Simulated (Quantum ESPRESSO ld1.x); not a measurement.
Task: The francium ion Fr27+, configuration [Kr] 4d10 4f14. Calculated with ld1.x of Quantum ESPRESSO 7.5: non-relativistic Kohn-Sham, LDA (Slater exchange, VWN5 correlation), spin-unpolarised, spherical densities, point nucleus; relativity is left out, which matters for an element this heavy. Some entries of the table are withheld. Estimate them.

orbital  occ.  eigenvalue (eV)  <r> (bohr)
1s          2       -90076.776     0.01740
2s          2       -16006.098     0.07294
2p          6              (1)     0.06154
3s          2        -4455.118      0.1823
3p          6              (2)      0.1731
3d         10        -3728.398      0.1503
4s          2              (3)      0.3899
4p          6              (4)      0.3897
4d         10              (5)      0.3865
4f         14         -951.060      0.3733

Result: 
(1) 2p eigenvalue (eV): -15483.329
(2) 3p eigenvalue (eV): -4201.959
(3) 4s eigenvalue (eV): -1572.253
(4) 4p eigenvalue (eV): -1457.498
(5) 4d eigenvalue (eV): -1244.182

Run time: the calculation behind this took 1.3 s of wall time on one thread (processor not recorded).
